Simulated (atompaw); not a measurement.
Ni: PAW (atompaw) pseudisation with PBE, scalar-relativistic reference atom.

atompaw 4.2.0.5 was run on this input:

```
Ni 28
GGA-PBE scalarrelativistic loggrid 1500 logderivrange -3 5 201
4 4 3 0 0 0
4 1 0
3 2 8
0 0 0
c
c
c
v
c
c
v
v
2
3.00 2.55 2.65 1.65
y
0.05
n
y
1.15
n
y
-0.2
n
custom polynom2 7 10 vanderbiltortho sinc
3 0.5 ultrasoft
3.00
0.95
3.00
3.00
1.55
1.55
PWSCFOUT
UPFDX 0.0125d0 UPFXMIN -7.d0 UPFZMESH 28.d0
END
```

Command:

```bash
atompaw < Ni.input > Ni.log
```

Output (summary file):

```
[... start of the log left out ...]
   Valence                  :     -185.18230023574358

 PAW parameters:
       lmax =            2
         rc =    3.0176839140733493
        irc =         1107
   rc_shape =    2.5540510942196941
    rc_vloc =    2.6628134757625488
    rc_core =    1.6552648040048541
   Vloc: Non norm-conserving form with l= 3;e=   5.0000E-01
   Projector type: improved polynomial pseudization + Vanderbilt ortho.
   Sinc^2 compensation charge shape zeroed at   2.5541E+00

 Number of basis functions     6
 No.   n  nodes  l      Energy         Cp coeff         Occ
  1    4    3    0   -0.4147554E+00  0.2966011E+01  0.2000000E+01
  2  999    4    0    0.5000000E-01 -0.1274489E+00  0.0000000E+00
  3    4    2    1   -0.9003574E-01  0.1404325E+02  0.0000000E+00
  4  999    3    1    0.1150000E+01  0.2945139E-01  0.0000000E+00
  5    3    0    2   -0.6522364E+00  0.5798297E+02  0.8000000E+01
  6  999    1    2   -0.2000000E+00  0.1117851E+03  0.0000000E+00

 Eigenvalues of overlap operator (in the basis of projectors):
    1       -5.03450251E-01
    2        1.86254224E-02
    3        6.66172442E+00
    4        1.17938490E+01
    5        3.55608122E+01
    6        2.26629994E+02

The overlap operator has at least one negative eigenvalue!
It might be not positive definite...
Program is stopping.
This probably means that your projectors are too similar
or that your PAW basis is incomplete.
Advice: try to change your input parameters (f.i. : reference energies).
```

The run stopped because the overlap operator built from these waves and projectors is not positive definite.

The run took about 5.9 s on one core of a shared server CPU.
